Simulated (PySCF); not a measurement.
Isomers of C7H12. Method: TDDFT CAM-B3LYP/def2-SVPD, vertical, gas phase, core orbitals frozen in the response (PySCF). Geometries: PBE0-D3(BJ)/def2-SVP; one conformer of each isolated species. Triplets are in the Tamm–Dancoff approximation.

Task: Rank by computed HOMO energy, highest first.
A. `C1C[C@H]2C[C@@H](C1)C2`
B. `C=C(CC)C1CC1`
C. `C1C[C@H]2CC[C@@H]1C2`
D. `C#CCCC(C)C`

Result: B (-7.96 eV), D (-9.01 eV), A (-9.29 eV), C (-9.53 eV).

| SMILES | HOMO (eV) | gap (eV) | f (S1) | α (au) | S1 (eV) | S1 mainly |
| --- | --- | --- | --- | --- | --- | --- |
| C=C(CC)C1CC1 | -7.96 | 9.39 | 0.247 | 82.6 | 6.60 | H→L+1 (96%) |
| C#CCCC(C)C | -9.01 | 10.29 | 0.000 | 83.3 | 6.49 | H→L+5 (16%) |
| C1C[C@H]2C[C@@H](C1)C2 | -9.29 | 10.64 | 0.000 | 76.4 | 7.82 | H→L (94%) |
| C1C[C@H]2CC[C@@H]1C2 | -9.53 | 10.87 | 0.000 | 75.9 | 8.01 | H→L (94%) |

H and L stand for HOMO and LUMO.

- `C=C(CC)C1CC1`: Löwdin shares by element: HOMO carbon 76% or more (atoms not listed hold the other 24%); LUMO carbon 39% or more (atoms not listed hold the other 61%).
- `C#CCCC(C)C`: Löwdin shares by element: HOMO carbon 85% or more, hydrogen 4% or more; LUMO carbon 38% or more (atoms not listed hold the other 62%).
- `C1C[C@H]2C[C@@H](C1)C2`: Löwdin shares by element: HOMO carbon 54% or more (atoms not listed hold the other 46%); LUMO carbon 30% or more (atoms not listed hold the other 70%).
- `C1C[C@H]2CC[C@@H]1C2`: Löwdin shares by element: HOMO carbon 50% or more (atoms not listed hold the other 50%); LUMO carbon 29% or more (atoms not listed hold the other 71%).

Time and hardware: 4 timed runs behind this (TDDFT CAM-B3LYP/def2-SVPD; inputs of 19 atoms) took 98 s to 3.4 min of wall time each, on one thread of Intel Xeon 6975P-C (where recorded). Some hosts were shared with other jobs.
